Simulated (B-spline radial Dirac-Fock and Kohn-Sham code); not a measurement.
**Form factor and incoherent scattering function of Pa⁶⁺**

System: Pa⁶⁺, [Xe] 4f14 5d10 6s2 6p5.

Model: relativistic Hartree-Fock (Dirac-Fock) wave functions, averaged over the configuration. Program: a radial B-spline solver. f₀ is the Fourier transform of the spherical electron density, S the Waller-Hartree incoherent function, and s = sin θ/λ.

```
s (Å⁻¹)      f₀       S
      0  85.000   0.000
   0.05  84.280   0.698
    0.1  82.237   2.556
   0.15  79.181   5.058
    0.2  75.515   7.754
   0.25  71.620  10.417
    0.3  67.779  12.962
   0.35  64.155  15.344
    0.4  60.807  17.542
   0.45  57.729  19.571
    0.5  54.889  21.477
    0.6  49.781  25.092
    0.7  45.297  28.535
    0.8  41.365  31.765
    0.9  37.931  34.745
      1  34.923  37.450
    1.1  32.259  39.868
    1.2  29.863  42.018
    1.4  25.701  45.711
    1.6  22.264  48.912
    1.8  19.523  51.823
      2  17.427  54.513
    2.5  14.178  60.372
      3  12.143  64.909
    3.5  10.316  68.229
      4   8.635  70.707
      5   6.243  74.256
      6   5.055  76.725
```

f₀ starts at the number of electrons, 85, and has fallen to half at s ≈ 0.77 Å⁻¹. The sum of ⟨r²⟩ over the electrons is 39.64 bohr².

Values without a named source are computed, but for edge energies of neutral atoms, which are taken from tables.
